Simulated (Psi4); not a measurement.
CuI (SMILES [Cu][I]), singlet, geometry from GFN2-xTB (such geometries of metal compounds can be far from the true shape) (core potentials on I).

The Psi4 input:
```
memory 2 GB

molecule mol {
0 1
  Cu   -0.000000   -0.000000   -1.554080
  I     0.000000    0.000000    0.850346
}

set basis def2-svp
set reference rks

energy('hse06')
print_variables()
```

Give the dipole moment at the level HSE06/def2-SVP in Psi4.

5.12 D

Estimate the number of basis functions that HSE06/def2-SVP returns for this input.

57
